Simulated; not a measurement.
```yaml
crystal:
  periodic: [false, false, false]
  atoms:
    - {symbol: C, position_ang: [-0.045281, 1.052538, -2.640095]}
    - {symbol: C, position_ang: [1.220692, 0.879133, -1.832486]}
    - {symbol: N, position_ang: [1.045454, 0.931544, -0.396358]}
    - {symbol: C, position_ang: [2.300290, 0.705524, 0.299584]}
    - {symbol: Ti, position_ang: [-0.395407, 1.227734, 0.739838]}
    - {symbol: Cl, position_ang: [-2.043768, 2.404776, -0.196521]}
    - {symbol: Cl, position_ang: [0.258973, 2.271525, 2.617201]}
    - {symbol: N, position_ang: [-1.107888, -0.422856, 1.207412]}
    - {symbol: C, position_ang: [-2.198496, -0.203464, 2.141222]}
    - {symbol: C, position_ang: [-0.937863, -1.824551, 0.908815]}
    - {symbol: C, position_ang: [0.158018, -2.137611, -0.081689]}
    - {symbol: H, position_ang: [0.181542, 0.923095, -3.700179]}
    - {symbol: H, position_ang: [-0.802056, 0.313417, -2.364867]}
    - {symbol: H, position_ang: [-0.480728, 2.041611, -2.500896]}
    - {symbol: H, position_ang: [1.682651, -0.089496, -2.077707]}
    - {symbol: H, position_ang: [1.953284, 1.645192, -2.126320]}
    - {symbol: H, position_ang: [2.754010, -0.239907, -0.023816]}
    - {symbol: H, position_ang: [3.012407, 1.514658, 0.095992]}
    - {symbol: H, position_ang: [2.155659, 0.658371, 1.381149]}
    - {symbol: H, position_ang: [-2.329141, 0.860494, 2.364262]}
    - {symbol: H, position_ang: [-3.146783, -0.568513, 1.727686]}
    - {symbol: H, position_ang: [-2.005427, -0.711500, 3.094156]}
    - {symbol: H, position_ang: [-0.746529, -2.362311, 1.849909]}
    - {symbol: H, position_ang: [-1.894532, -2.216023, 0.530549]}
    - {symbol: H, position_ang: [1.132864, -1.819615, 0.289529]}
    - {symbol: H, position_ang: [-0.020565, -1.648517, -1.040395]}
    - {symbol: H, position_ang: [0.196818, -3.215547, -0.252274]}
basis:
  gaussian: {orbitals: aug-cc-pVTZ}
magnetization: {spin_polarized: true, initial_magnetization: 0}
hamiltonian: {xc: {name: M06-2X}}
scf: {lower_state_search: full}
output: {forces: true}
```

```sh
$ dft run in.yaml --threads 11 --pin off --events-out ev --progress --plain --max-ram 110592MiB --backend cuda --devices 0, --max-vram 75GiB
```

Problem. How does the program answer? (Estimate.)

Solution. Computed: The program refused the input.
```
Error: YAML parse error: error: line 34 column 19: hamiltonian.xc: no functional is named "M06-2X"; the names, which are not case-sensitive, are SVWN5, SPW92, PBE, PBE0, PBEsol, revPBE, revPBE0, RPBE, rPW86-PBE, HSE06, wPBEh, LC-wPBE, HISS, HF, BLYP, B3LYP, B3LYP5, BHLYP, CAM-B3LYP, r2SCAN, r2SCANh, r2SCAN0, r2SCAN50, B97, wB97, wB97X, wB97X-V, B97M-V, wB97M-V, B2PLYP, B2GP-PLYP, PBE0-DH, PBE-QIDH
32 |   gaussian: {orbitals: aug-cc-pVTZ}
33 | magnetization: {spin_polarized: true, initial_magnetization: 0}
34 | hamiltonian: {xc: {name: M06-2X}}
35 | scf: {lower_state_search: full}
36 | output: {forces: true}
```

HSE06 is defined as in plane-wave codes.
